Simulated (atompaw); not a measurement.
PBEsol PAW (atompaw) dataset for Eu (Z = 63), scalar-relativistic all-electron reference.

- Element: Eu
- Generator: atompaw 4.2.0.5
- Type: PAW
- Functional: PBEsol
- Relativity: scalar-relativistic
- Frozen core: [Kr] 4d10
- Valence charge: 17
- Reference configuration: 4f7 5s2 5p6 5d0 6s0 6p0 (charge +2)
- Partial waves: 5s (bound); 6s (bound, empty); 5p (bound); 6p (bound, empty); 5d (bound, empty); 5d channel at -0.65 Ry; 4f (bound); 4f channel at -0.55 Ry
- Local potential: troulliermartins scheme with l = 4 at 0.5 Ry, radius 2.50 bohr
- Core correction: smooth core density matched at 2.85 bohr
- Augmentation charge: sinc compensation charge, radius 2.50 bohr; PAW radius 3.00 bohr; waves and projectors: bloechl

All-electron outer shells of the reference configuration (PBEsol, scalar-relativistic, ld1.x):

```tsv
shell	level (eV)	outermost node (bohr)	outermost maximum (bohr)
4p	-271.41	0.30	0.55
4d	-148.12	0.27	0.57
5s	-58.27	0.67	1.23
5p	-37.29	0.72	1.41
4f	-16.18	–	0.60
6s	-13.79	1.64	3.18
5d	-13.56	0.82	2.00
6p	-9.74	1.95	3.88
```

(1) Estimate the cutoffs (Ry, on a coarse ladder) from which the occupation-weighted sum of valence levels, in a spherical-Bessel basis at the reference potential, stays within 10 and 1 mRy of its value at 400 Ry.

(2) What does a ghost test show?

(3) Is the overlap operator S = 1 + Σ q|β⟩⟨β| positive definite (Bessel basis up to 400 Ry)?

Answers

(1) 35 Ry and 40 Ry.

(2) No extra level below or beside the all-electron valence levels (s, p, d, f tested). The logarithmic derivative shows an extra or strongly shifted pseudo pole above the reference energy (d near 0.23 Ry).

(3) Barely: its lowest eigenvalue is 0.008 (d channel).

Timing: the atompaw run behind this took 5.6 s on one thread (processor not recorded).
